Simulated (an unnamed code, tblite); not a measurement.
Isomers of SiC₄ (singlet), found by a short tight-binding search and relaxed with r2SCAN-D4/def2-SVP in the unnamed code.

The xTB rows come from tblite. Correlated methods freeze 9 core orbitals.

Run but left out: HF/def2-TZVPP (A: restricted singlet, unstable towards broken spin symmetry).

A: At CCSD(T)/def2-TZVPP T1 of the charge 0 singlet is large (up to 0.023), so the single-reference result is doubtful. At CCSD(T)/def2-TZVPP the restricted singlet (for correlated methods, its reference) is unstable: a solution with broken spin symmetry lies lower. C: The restricted singlet is unstable towards broken spin symmetry in Hartree–Fock (as tested in another run); at LDA (SPW92)/def2-TZVP, PBE-D4/def2-TZVP, BLYP-D4/def2-TZVP, r2SCAN-D4/def2-TZVP and others this wasn't settled. At CCSD(T)/def2-TZVPP T1 of the charge 0 singlet is large (up to 0.032), so the single-reference result is doubtful. At CCSD(T)/def2-TZVPP the restricted singlet (for correlated methods, its reference) is unstable: a solution with broken spin symmetry lies lower.

Other spin states were run for one of them alone.

A:

```xyz
5

Si   -1.0281   -0.4327    2.6958
C    -0.4231   -0.1794    1.1176
C     0.0281    0.0112   -0.0681
C     0.4865    0.2051   -1.2756
C     0.9366    0.3958   -2.4697
```

B:

```xyz
5

Si    0.907    0.547    0.563
C    -0.789    1.585   -0.169
C    -0.810    0.314   -0.378
C    -0.168   -0.904   -0.229
C     0.860   -1.543    0.213
```

C:

```xyz
5

Si    0.789   -0.374   -1.254
C     0.881   -1.058    0.471
C     0.114   -0.038    0.701
C    -0.771    1.073    0.594
C    -1.013    0.398   -0.512
```

Q: Estimate their order by electronic energy at PBE0-D4/def2-TZVP, counted from the lowest.

A: A (0.0) < B (59.8) < C (126.8), in kJ/mol.

Q: Do the other levels pick the same lowest one?

A: All that were run do. Energies above each level's lowest (kJ/mol):

| level | A | B | C |
| --- | --- | --- | --- |
| GFN1-xTB | 0.0 | 103.1 | 174.4 |
| GFN2-xTB | 0.0 | 205.5 | 256.9 |
| LDA (SPW92)/def2-TZVP | 0.0 | 70.7 | 120.9 |
| PBE-D4/def2-TZVP | 0.0 | 85.9 | 138.6 |
| BLYP-D4/def2-TZVP | 0.0 | 128.9 | 187.5 |
| r2SCAN-D4/def2-TZVP | 0.0 | 83.1 | 142.0 |
| PBE0-D4/def2-TZVP | 0.0 | 59.8 | 126.8 |
| MP2/def2-TZVPP | 0.0 | 52.2 | 134.3 |
| CCSD/def2-TZVPP | 0.0 | 37.3 | 117.4 |
| CCSD(T)/def2-TZVPP | 0.0 | 52.0 | 123.2 |
Point groups (tolerance 0.1 Å): A C∞v, B C2v, C not assigned. Lower isomers may exist.

Cost: timed runs behind this (inputs of 5 atoms), wall time on Intel Xeon 6975P-C: BLYP-D4/def2-TZVP single point in the unnamed code (3 runs), 0.55 s each on 4 threads; PBE-D4/def2-TZVP single point in the unnamed code (3 runs), 0.6 to 0.7 s each on 4 threads; PBE0-D4/def2-TZVP single point in the unnamed code (3 runs), 0.7 to 1.1 s each on 4 threads; r2SCAN-D4/def2-TZVP single point in the unnamed code (3 runs), 0.9 to 0.95 s each on 4 threads; CCSD(T)/def2-TZVPP single point in the unnamed code (3 runs), 5.5 to 6.5 s each on 4 threads. Each time covers all that its run computed. The hosts were shared with other jobs. The unnamed code was a development build.
